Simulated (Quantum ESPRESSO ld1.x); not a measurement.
Species: At4+. Configuration: [Hg] 6p1. Method: scalar-relativistic Kohn-Sham, revPBE, spin-unpolarised, spherical densities, point nucleus; computed with ld1.x of Quantum ESPRESSO 7.5.

Normalised radial functions P(r) = r R(r), r in bohr:

```
   r/bohr * 4d (the largest magnitude, 1.76, reaches the edge; | marks zero)
 0.002057                             *
 0.003297                             *
 0.005286                             *
 0.008407                             *
  0.01348                             |*
  0.02161                             | *
  0.03437                             |    *
   0.0551                             |         *
  0.08833                             |               *
   0.1405                             |          *
   0.2252                  *          |
   0.3611  *                          |
   0.5743             *               |
   0.9207                          *  |
    1.476                             *
    2.347                             *
    3.764                             *
    6.034                             *
    9.596                             *
```

4d: eigenvalue -531.11 eV, 1 radial node at r = 0.182 bohr, <r> = 0.406 bohr, 90 % of the charge inside 0.603 bohr.

Cost: the calculation behind this took 1.7 s of wall time on one thread (processor not recorded).
